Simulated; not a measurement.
The gradient vanishes at this geometry of SH3 (point group C2v).

```xyz
4

S     -0.3134     0.0000     0.0000
H     -0.3469     0.0000     1.4967
H     -0.3469     0.0000    -1.4967
H      1.0070     0.0000     0.0000
```
Charge 0, spin multiplicity 2.

Problem. Is this stationary point a minimum or a saddle point for Hartree-Fock/def2-TZVP, unrestricted as run? Give the evidence from the Hessian.

Solution. Saddle of order 2, 1058i, 438i cm⁻¹. Vibrational wavenumbers (cm⁻¹): 1058i, 438i, 933, 1344, 1737, 2902. The lowest imaginary mode moves mainly H2, H3. Stepping along it and relaxing lowers the energy by 0.84 eV: it ends as separated H2S + H (closest contact H2···H4 4.7 Å), SMILES S.[H], and the point group is then Cs (very flat minimum (lowest mode 2 cm⁻¹; its symmetry is not resolved)). At the final point <S²> = 0.75. At the end point: Which piece holds the spin is not read from the run. At the end point: Distances between the pieces and their soft modes are only loosely converged.
